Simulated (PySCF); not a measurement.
# Two-component Hartree-Fock for Lr⁸¹⁺ (lawrencium, charge +81)

Start: [Ar] 3d4; 3d3/2 filled at m_j = -3/2, -1/2, +1/2, +3/2. Calculated with PySCF 2.14 in an uncontracted even-tempered set (14 s from 34 bohr⁻², ratio 2.8; 13 p from 44 bohr⁻², ratio 2.8; 8 d from 44 bohr⁻², ratio 2.8; 3 f from 140 bohr⁻², ratio 3): generalised Hartree-Fock with the X2C-1e Hamiltonian and a Gaussian nucleus; one run each with spin-orbit coupling (SO) switched off, then screened by Boettger's factors.

| spinor shell | electrons | ε, spin-free (eV) | ε, screened SO (eV) | weight of nominal j (screened SO) | rms radius, screened SO (bohr) |
| --- | --- | --- | --- | --- | --- |
| 1s1/2 | 2 | -161069.3 | -160885.2 | 1.000 | 0.0127 |
| 2s1/2 | 2 | -37152.5 | -37083.9 | 1.000 | 0.0514 |
| 2p1/2 | 2 | -30958.3 | -36173.8 | 1.000 | 0.0425 |
| 2p3/2 | 4 | -30958.3 | -29255.1 | 1.000 | 0.0533 |
| 3s1/2 | 2 | -14159.1 | -14137.1 | 1.000 | 0.128 |
| 3p1/2 | 2 | -12400.7 | -13784.9 | 1.000 | 0.121 |
| 3p3/2 | 4 | -12400.7 | -11928.1 | 1.000 | 0.141 |
| 3d3/2 | 4 | -11306.5 | -11490.2 | 1.000 | 0.119 |

```
   quantity     spin-free   screened SO
E (hartree)  -29561.83911  -29773.90207
        M_J             0             0
       ⟨J²⟩         4.000         0.000
       ⟨L²⟩         6.000         2.684
       ⟨S²⟩         6.000         2.684
```

Breit and QED terms are absent; they matter most for the inner s and p1/2 levels.

Densities and radii are taken from the X2C orbitals without a picture-change correction, which distorts them close to the nucleus.

Without spin-orbit coupling the j labels of p, d and f shells carry no meaning; the spin-free column gives the mean over the occupied spinors of each nl shell, and its ⟨J²⟩ belongs to a mixture of degenerate components.

Of two timed runs behind this, the shorter took 7.6 s of wall time and the longer 14 s, on one thread of Arm Neoverse N1. The hosts were shared with other jobs, which can slow a run. Work shared with other runs, such as the integrals, isn't counted.
